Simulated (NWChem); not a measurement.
|  | SMILES | formula | geometry optimised at |
|---|---|---|---|
| A | [TeH2] | H2Te | PBE0/def2-SVP |
| B | [SH][Ga]([SH])[SH] | GaH3S3 | PBE-D3(BJ)/def2-SVP |
| C | C[SiH2]C(F)F | C2H6F2Si | PBE0/def2-SVP |
| D | N#CC(F)(F)[SiH3] | C2H3F2NSi | B3LYP/6-31G* (spherical d) |

**Question.** Rank by lowest singlet excitation energy, lowest first, as NWChem gives it at B3LYP/def2-SVP, full TDDFT; def2 core potentials past Kr. Flexible species stand in one conformer each, which need not be the lowest.

**Answer.** A (4.18 eV), B (5.01 eV), D (6.96 eV), C (7.94 eV)
